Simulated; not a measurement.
Results of a calculation; reference values are marked as such.
The fermium ion Fm3+, configuration [Rn] 5f11 (the NIST ground configuration). Level of theory: scalar-relativistic Kohn-Sham, revPBE, spin-unpolarised, spherical densities, point nucleus (a radial shooting solver on a logarithmic mesh with Libxc functionals).

Normalised radial functions P(r) = r R(r), r in bohr:

r	5s	5f
0.0025	0.3069	0.0000
0.003334	0.3288	0.0000
0.004483	0.3334	0.0000
0.005979	0.3087	0.0000
0.008039	0.2390	0.0001
0.01072	0.1168	0.0003
0.0143	-0.0598	0.0008
0.01923	-0.2729	0.0023
0.02564	-0.4458	0.0062
0.03448	-0.4781	0.0160
0.04598	-0.2651	0.0382
0.06182	0.1928	0.0863
0.08245	0.6203	0.1732
0.1109	0.5918	0.3112
0.1479	-0.0849	0.4659
0.1988	-0.8771	0.5556
0.2651	-0.7552	0.4475
0.3565	0.4462	0.0628
0.4754	1.5057	-0.4746
0.6392	1.4620	-0.9251
0.8526	0.7381	-1.0494
1.146	0.1949	-0.8771
1.529	0.0272	-0.5883
2.055	0.0015	-0.3142
2.741	0.0000	-0.1343
3.686	0.0000	-0.0411
4.916	0.0000	-0.0082

5s: eigenvalue -468.29 eV, 4 radial nodes at r = 0.0131, 0.0552, 0.144, 0.324 bohr, <r> = 0.566 bohr, 90 % of the charge inside 0.797 bohr. 5f: eigenvalue -34.777 eV, 1 radial node at r = 0.370 bohr, <r> = 1.06 bohr, 90 % of the charge inside 1.68 bohr.

The run behind this took 0.16 s on one thread (processor not recorded).
